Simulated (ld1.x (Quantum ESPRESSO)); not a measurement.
# LDA (PZ) TM dataset for Ag (Z = 47), scalar-relativistic all-electron reference.

* Element: silver (Ag)
* Generator: ld1.x (Quantum ESPRESSO) 7.5
* Type: norm-conserving Troullier–Martins (Kleinman–Bylander form)
* Functional: LDA (PZ)
* Relativity: scalar-relativistic
* Frozen core: [Kr]
* Valence charge: 11
* Reference configuration: 4d10 5s1 5p0
* Partial waves: 5s (bound): rc 1.85 bohr; 5p (bound, empty): rc 4.62 bohr; 4d (bound): rc 1.50 bohr
* Local potential: the d channel
* Core correction: none

All-electron outer shells of the reference configuration (LDA (PZ), scalar-relativistic, ld1.x):

```json
{"shell": "4s", "level (eV)": "-95.08", "outermost node (bohr)": "0.44", "outermost maximum (bohr)": "0.82"}
{"shell": "4p", "level (eV)": "-58.67", "outermost node (bohr)": "0.44", "outermost maximum (bohr)": "0.87"}
{"shell": "4d", "level (eV)": "-7.66", "outermost node (bohr)": "0.43", "outermost maximum (bohr)": "1.04"}
{"shell": "5s", "level (eV)": "-4.72", "outermost node (bohr)": "1.11", "outermost maximum (bohr)": "2.49"}
{"shell": "5p", "level (eV)": "-0.85", "outermost node (bohr)": "1.25", "outermost maximum (bohr)": "3.67"}
```

Calculated quality:

| Quantity | Value |
| --- | --- |
| Cutoffs needed | 70 Ry and 110 Ry (the cutoffs (Ry, on a coarse ladder) from which the occupation-weighted sum of valence levels, in a spherical-Bessel basis at the reference potential, stays within 10 and 1 mRy of its value at 400 Ry) |
| Ghost test | ghost states, extra bound levels that the all-electron valence spectrum of the same l lacks: s at -112.0 eV, p at -35.7 eV; a true bound ghost makes a file unfit for plane-wave use (spherical-Bessel basis up to 400 Ry, 20 bohr box) |
| Configuration tests | 1 of 9 tests not solved or not reliable; not counted: 4d9 5s1 5p1 (solver errors, printed error -2.4 eV) |

Generation and tests took about 1.6 s on one core of a shared server CPU.
